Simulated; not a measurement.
Calculated with an electronic-structure code (gas phase, PBE0-D4/def2-TZVP geometries, no zero-point term in ΔE). CCSD(T)/CBS adds triple-zeta CCSD(T) − MP2 to the extrapolated MP2 energy (def2 sets, frozen cores). DFT in def2-TZVPP. B3LYP here is the variant with VWN-RPA as its local correlation; programs differ in this. HSE06 is defined as in plane-wave codes. One conformer a species, not always the lowest.

Consider the substitution at a C–C bond: `CCC(C)S` + `O[SiH3]` → `CCO[SiH3]` + `CCS`.

| level | ΔE (kJ/mol) | difference from CCSD(T)/CBS |
| --- | --- | --- |
| LDA (SPW92) | 49.3 | -1.3 |
| PBE-D4 | 42.7 | -7.9 |
| revPBE-D4 | 44.8 | -5.8 |
| r2SCAN-D4 | 43.3 | -7.3 |
| B97M-V | 42.5 | -8.1 |
| PBE0-D4 | 44.7 | -5.9 |
| B3LYP-D4 | 38.0 | -12.6 |
| r2SCAN0-D4 | 45.1 | -5.5 |
| HSE06-D4 | 44.3 | -6.3 |
| BHLYP-D4 | 38.2 | -12.4 |
| CAM-B3LYP-D4 | 37.8 | -12.8 |
| ωB97X-V | 41.4 | -9.2 |
| ωB97M-V | 44.9 | -5.7 |
| B2PLYP | 39.5 | -11.1 |
| PBE | 38.2 | -12.4 |
| revPBE | 32.9 | -17.7 |
| BLYP | 27.0 | -23.6 |
| r2SCAN | 42.0 | -8.6 |
| B3LYP | 30.8 | -19.8 |
| r2SCANh | 42.7 | -7.9 |
| r2SCAN0 | 43.6 | -7.0 |
| HSE06 | 40.6 | -10.0 |
| BHLYP | 32.9 | -17.7 |
| CAM-B3LYP | 33.8 | -16.8 |
| LC-ωPBE | 41.5 | -9.1 |
| RPA@PBE/def2-TZVPP | 43.5 | -7.1 |
| HF/def2-SVP | 20.9 | -29.7 |
| MP2/def2-SVP | 48.2 | -2.4 |
| CCSD/def2-SVP | 38.4 | -12.2 |
| CCSD(T)/def2-SVP | 40.2 | -10.4 |
| HF/def2-TZVPP | 25.8 | -24.8 |
| MP2/def2-TZVPP | 56.7 | 6.1 |
| SCS-MP2/def2-TZVPP | 48.3 | -2.3 |
| CCSD/def2-TZVPP | 45.6 | -5.0 |
| HF/def2-QZVPP | 25.2 | -25.4 |
| MP2/def2-QZVPP | 57.8 | 7.2 |
| SCS-MP2/def2-QZVPP | 49.5 | -1.1 |
| HF/CBS(def2) | 25.1 | -25.5 |
| MP2/CBS(def2) | 58.9 | 8.3 |
| CCSD/CBS(def2) | 47.9 | -2.7 |
| CCSD(T)/CBS | 50.6 | 0 |

Largest T1 diagnostic among the species: 0.011.

From BLYP to BHLYP (50 % exact exchange), in def2-TZVPP and without D4, ΔE moves by +6.0 kJ/mol. Leaving LDA and LC-ωPBE aside and taking each functional with its dispersion term where it has one, the values, not all of them listed here, spread over 11.9 kJ/mol, from BLYP-D4 to PBE-QIDH. LDA lies +11.1 kJ/mol from PBE without D4.

CCSD(T)/CBS has its own doubt, a few kJ/mol and more with outer-core shells, so smaller differences from it don't rank the levels.

Wall-clock times of runs on species here (6 to 15 atoms): BLYP-D4/def2-TZVPP single point (4 runs), 0.9 to 2.9 s each; PBE-D4/def2-TZVPP single point (4 runs), 1.1 to 3.8 s each; CAM-B3LYP-D4/def2-TZVPP single point (4 runs), 1.1 to 4.8 s each; r2SCAN-D4/def2-TZVPP single point (4 runs), 2 to 5.5 s each; PBE0-D4/def2-TZVP relaxation (4 runs), 6 to 29 s each; PBE0-D4/def2-TZVP vibrational analysis (4 runs), 22 s to 4.3 min each. They ran on 2 to 4 threads of various Arm Neoverse and Intel Xeon processors (where recorded). Some hosts were shared with other jobs. The program was a development build.
